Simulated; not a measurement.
Several settings on one geometry of Si3C6F6, a cluster (that of the charge 0 singlet, r2SCAN-D4/def2-SVP). The program on 4 threads of Arm Neoverse V1 on a shared host; times are rough.

Cartesian coordinates in Å:
```
F -2.537 -1.049 2.686
Si -1.690 -1.516 1.408
F -2.038 -3.054 1.126
C 0.093 -1.260 1.648
C 1.230 -0.827 1.456
Si 2.580 0.110 0.682
F 3.244 1.152 1.703
F 3.742 -0.853 0.143
C 1.717 0.953 -0.676
C 0.793 1.297 -1.415
Si -0.891 1.405 -2.090
F -1.454 2.905 -2.047
F -0.957 0.902 -3.610
C -1.810 0.306 -0.973
C -2.023 -0.471 -0.041
```

Totals from different functionals, basis sets or treatments of relativity can't be compared as stabilities.

DK, ANO-RCC and x2c sets are all-electron and run with scalar relativity unless a key says otherwise. HSE06 is defined as in plane-wave codes, on full-range PBE exchange. Correlated methods freeze 27 core orbitals.

Question: Give the basis size and estimate the energy, ⟨S²⟩, dipole and time of these runs.

```json
{"run": "1", "method": "RKS B2GP-PLYP/6-31G", "charge": "0", "state": "singlet", "further keys": "scf: {omitted_lower_state_checks: [starts]}"}
{"run": "2", "method": "RKS LDA (SPW92)/def2-SVPD", "charge": "0", "state": "singlet", "further keys": "scf: {omitted_lower_state_checks: [starts]}; forces asked"}
{"run": "3", "method": "RKS HSE06/ANO-RCC-VTZP", "charge": "0", "state": "singlet", "further keys": "pseudopotentials: {relativity: none}; scf: {omitted_lower_state_checks: [starts]}; forces asked"}
```

Answer: 
```tsv
run	functions	energy (Eh)	⟨S²⟩	dipole (D)	wall time
1	147	-1694.3692	–	–	7.5 s
2	330	-1686.2510	–	0.00	7 s
3	462	-1695.1526	–	0.00	82 s
```

At RKS HSE06/ANO-RCC-VTZP the program marks the result for the charge 0 singlet as doubtful (missing relativity).
